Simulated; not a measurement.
A CCSD(T) single point on C2H6OS2W, SMILES `C[O][W]([CH3])(=[S])=[S]`.

```yaml
crystal:
  periodic: [false, false, false]
  atoms:
    - {symbol: C, position_ang: [-0.143120, -0.428648, 2.312892]}
    - {symbol: O, position_ang: [0.333772, -0.370820, 0.991092]}
    - {symbol: W, position_ang: [0.466030, 0.694440, -0.501775]}
    - {symbol: C, position_ang: [-0.306611, -0.388183, -2.128032]}
    - {symbol: S, position_ang: [2.478323, 1.145375, -1.029718]}
    - {symbol: S, position_ang: [-0.717539, 2.452921, -0.370171]}
    - {symbol: H, position_ang: [-0.935966, 0.307040, 2.467392]}
    - {symbol: H, position_ang: [-0.531724, -1.432396, 2.495765]}
    - {symbol: H, position_ang: [0.681113, -0.232553, 3.002104]}
    - {symbol: H, position_ang: [-0.243909, 0.195780, -3.048570]}
    - {symbol: H, position_ang: [-1.354975, -0.636178, -1.937101]}
    - {symbol: H, position_ang: [0.274578, -1.306789, -2.253878]}
basis:
  gaussian: {orbitals: def2-SVP}
correlation: {method: ccsd_t}
```

```sh
$ dft run in.yaml --threads 8 --pin off --events-out ev --progress --plain --max-ram 20889MiB
```

Output of the program, abridged:

```
Functional definition: HF
1365 factors; integrals over basis functions are off by at most 1.5e-3 eV
mean field evaluation 1: about -27620.3576 eV, gradient 5.0e1 eV
mean field evaluation 2: about -27620.3741 eV, gradient 5.0e1 eV
mean field evaluation 4: about -27626.2802 eV, gradient 8.5e0 eV
mean field evaluation 8: about -27626.4936 eV, gradient 3.5e-1 eV
mean field evaluation 16: about -27626.2603 eV, gradient 8.5e0 eV
mean field -27626.49487087 eV, -1015.2549605938 hartree, gradient 3.4e-6 eV, S^2 0.000000; 0 other end points of the search recorded, 0 dependent functions left out
13 core orbitals not correlated: weight in the atoms' cores, before any rotation towards them, 1.000 or more for the frozen orbitals, at most 0.000 for the correlated occupied ones
reference -27626.49487087 eV, -1015.2549605938 hartree; 23, 23 occupied and 104, 104 virtual orbitals, 1365 factors
second order -30.68852089 eV of doubles, -0.00000000 eV of singles
cycle   1  -28.59413731 eV  change     2.1e0 eV  update   2.9e-1
cycle   2  -30.04476065 eV  change    -1.5e0 eV  update   1.8e-1
cycle   3  -30.42998013 eV  change   -3.9e-1 eV  update   4.1e-2
cycle   4  -30.44310091 eV  change   -1.3e-2 eV  update   1.8e-2
cycle   5  -30.43469494 eV  change    8.4e-3 eV  update   5.0e-3
cycle   6  -30.43564540 eV  change   -9.5e-4 eV  update   2.4e-3
cycle   7  -30.43453776 eV  change    1.1e-3 eV  update   9.6e-4
cycle   8  -30.43401976 eV  change    5.2e-4 eV  update   3.6e-4
cycle   9  -30.43427156 eV  change   -2.5e-4 eV  update   1.5e-4
cycle  10  -30.43441497 eV  change   -1.4e-4 eV  update   6.8e-5
cycle  11  -30.43434222 eV  change    7.3e-5 eV  update   3.9e-5
cycle  12  -30.43429216 eV  change    5.0e-5 eV  update   2.0e-5
perturbative correction -1.52918690 eV, -0.0561965819 hartree
Total energy: -27658.45834993 eV, -1016.4295967836 hartree
```

Hardware: 8 threads of an AMD EPYC on a shared host. Wall time 38 s, peak host memory 1.2 GiB.

The correlation energy is -31.963 eV, 4.8 % of it from (T); the T1 diagnostic reads 0.0209.
